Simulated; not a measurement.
Harmonic frequencies (cm⁻¹) at PBE0-D4/def2-TZVP from the program: 128, 149, 180, 211, 223, 291, 389, 412, 544, 598, 620, 680, 748, 753, 1004, 1040, 1199, 1413, 1430, 3037, 3129, 3160, 3605, 3608.

Each molecule was computed in one conformer, which needn't be the lowest.

Task: Which molecule is it?
A. `C[N]=[Mo](=[O])([OH])[Cl]`
B. `[CH3][Mo](=[NH])(=[NH])[Cl]`
C. `C[O][Mo]([OH])([F])(=[S])[Cl]`
D. `[NH2][Mo]([NH2])(=[O])=[O]`

Result: B.

Wall-clock times of runs on species here: PBE0-D4/def2-TZVP vibrational analysis (4 runs), 83 s to 2.2 min each. They ran on 2 to 8 threads of various AMD EPYC, Arm Neoverse and Intel Xeon processors, plus one NVIDIA H100 GPU for one of the runs. Shared hosts and GPUs; development build.
